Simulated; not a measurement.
Reaction (formal exchange of groups at the Si–Si bond): `CN[SiH](N)[SiH3]` + `[SiH3]CS` → `[SiH3][SiH2]CS` + `CN[SiH2]N`

Calculated with an electronic-structure code (gas phase, PBE0-D4/def2-TZVP geometries, no zero-point term in ΔE). CBS: MP2 limit from def2 TZ/QZ plus the TZ coupled-cluster correction, frozen cores. DFT in def2-TZVPP. One conformer a species, not always the lowest.

```tsv
level	ΔE (eV)
PBE-D4	-0.06
r2SCAN	-0.08
CCSD(T)/def2-TZVPP	-0.08
HF/def2-QZVPP	-0.11
```

**Question.** What does CCSD(T)/CBS give? (An estimate is asked.)

**Answer.** Computed: -0.08 eV. The listed levels differ from it by 0.02, 0.00, 0.00, -0.03 eV.

Largest T1 diagnostic among the species: 0.012.

CCSD(T)/CBS has its own doubt, a few kJ/mol and more with outer-core shells, so smaller differences from it don't rank the levels.

Wall times of runs on species here: PBE0-D4/def2-TZVP vibrational analysis (2 runs), 99 s each. They ran on 2 to 4 threads of AMD EPYC 7B13 or Arm Neoverse V1. Shared hosts; development build.
